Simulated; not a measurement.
Values are calculated unless marked as measured or tabulated.
Task: The mean radii <r> (bohr) of the occupied orbitals of an atom or ion are listed with their occupations. Level of theory: Dirac Kohn-Sham, LB94 model potential, spin-unpolarised, spherical densities, finite nucleus; Fermi nuclear charge, rms radius of each element as measured or else 0.836 A^(1/3) + 0.57 fm (a radial shooting solver on a logarithmic mesh with Libxc functionals).

orbital  occ.      <r>
1s1/2       2  0.01300
2s1/2       2  0.05371
2p1/2       2  0.04322
2p3/2       4  0.05388
3s1/2       2   0.1400
3p1/2       2   0.1311
3p3/2       4   0.1502
3d3/2       4   0.1293
3d5/2       6   0.1349
4s1/2       2   0.3039
4p1/2       2   0.3013
4p3/2       4   0.3386
4d3/2       4   0.3337
4d5/2       6   0.3447
4f5/2       6   0.3301
4f7/2       8   0.3354
5s1/2       2   0.6223
5p1/2       2   0.6432
5p3/2       4   0.7216
5d3/2       4   0.7913
5d5/2       6   0.8166
6s1/2       2    1.258
6p1/2       2    1.342
5f5/2       3    1.030

Name the element and its charge. Open shells, if any, fill j = l - 1/2 first.

Result: Z = 95, americium, charge +10: Am10+ in [Hg] 5f3 6p2. The 1s radius gives Z: for a bare nucleus <r> = (2 gamma + 1)/(2Z) with gamma = sqrt(1 - (Z/c)^2), 0.01285 bohr for Z = 95, and screening makes it slightly larger (0.01300 here). The occupations add up to 85, and the charge is Z minus that.

Run time: the calculation behind this took 0.13 s on one thread (processor not recorded).
